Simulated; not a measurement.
Reactions of `C[O][Al]([OH])[SH]`.

Gas-phase electronic energies from the program, PBE0-D4/def2-TZVP geometries. CCSD(T)/CBS is the MP2 limit (def2-TZVPP, def2-QZVPP) plus CCSD(T) − MP2 in def2-TZVPP, frozen cores. This one scheme is used for every species. For Ga, Ge, Li outer-core shells are correlated without core-valence functions, which leaves a few kJ/mol of doubt a bond. Scalar relativity is left out up to krypton. Each species was taken in one conformer, which may not be the lowest.

Task: Order these by ΔE at CCSD(T)/CBS, lowest first. (Best estimate.)
A. `C[O][Al]([OH])[SH]` + `[CH3][GaH][SH]` → `[CH3][Al]([OH])[SH]` + `C[O][GaH][SH]`
B. `C[O][Al]([OH])[SH]` + H–F → `C[O][Al]([F])[SH]` + H₂O
C. `C[O][Al]([OH])[SH]` + `[LiH]` → `C[O][AlH][SH]` + `[Li][OH]`
D. `C[O][Al]([OH])[SH]` + `CCCO` → `C[CH2][Al]([OH])[SH]` + `COCO`
E. `C[O][Al]([OH])[SH]` + `C[CH2][Zn][SH]` → `C[CH2][Al]([SH])[O]C` + `[OH][Zn][SH]`
F. `C[O][Al]([OH])[SH]` + `[OH][Ge][Cl]` → `[OH][Al]([SH])[Cl]` + `C[O][Ge][OH]`
G. `C[O][Al]([OH])[SH]` + `OCCCO` → `C[O][Al]([OH])[OH]` + `OCCCS`
H. `C[O][Al]([OH])[SH]` + H₂ → `[OH][AlH][SH]` + CH₃OH

Result: G (-0.66 eV), B (-0.55 eV), C (-0.21 eV), F (0.00 eV), A (+0.59 eV), E (+0.74 eV), H (+1.13 eV), D (+1.44 eV).

Largest T1 diagnostic: 0.016, for `[OH][Zn][SH]`.

Wall-clock times of runs on species here: PBE0-D4/def2-TZVP vibrational analysis (20 runs), 0.15 s to 7.7 min each. They ran on 2 to 4 threads of AMD EPYC 7R13 or Arm Neoverse V1 (where recorded), plus one NVIDIA H100 GPU for one of the runs. Some shared hosts and GPUs; development build.
